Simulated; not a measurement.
`F[SiH2]C(F)[SiH3]`, relaxed with RKS PBE-D4/def2-SVP in the Gaussian-basis code of the program from a rough embedded geometry. The force threshold is 0.03 eV/Å; the program also tests the step.

Charge 0, multiplicity 1.

Start:

```xyz
11

F     1.593   -0.418   -1.600
Si    0.146    0.167   -1.493
C    -0.610   -0.566   -0.015
F    -1.961   -0.136    0.137
Si    0.287    0.118    1.463
H    -0.597   -0.207   -2.717
H     0.200    1.672   -1.449
H    -0.610   -1.613    0.021
H     0.208    1.643    1.486
H    -0.340   -0.360    2.712
H     1.683   -0.301    1.454
```

Problem. By how much does the energy fall, and how many steps does the optimiser take? (Estimate.)

Solution. Computed: 41.18 kJ/mol, in 6 steps, 1 of them rejected.

Problem. Which bonds change most? (An estimate is asked.)

Solution. Computed: Si2–C3 from 1.814 to 1.903 Å; F1–Si2 from 1.564 to 1.642 Å; C3–H8 from 1.048 to 1.116 Å; C3–Si5 from 1.859 to 1.913 Å.

Problem. Give the relaxed structure. (An estimate is asked.)

Solution. Computed: 
```xyz
11

F     1.672   -0.350   -1.777
Si    0.124    0.177   -1.617
C    -0.576   -0.487    0.023
F    -1.925   -0.044    0.040
Si    0.290    0.125    1.615
H    -0.691   -0.349   -2.762
H     0.126    1.676   -1.598
H    -0.567   -1.602    0.010
H     0.263    1.627    1.643
H    -0.429   -0.414    2.819
H     1.715   -0.359    1.605
```
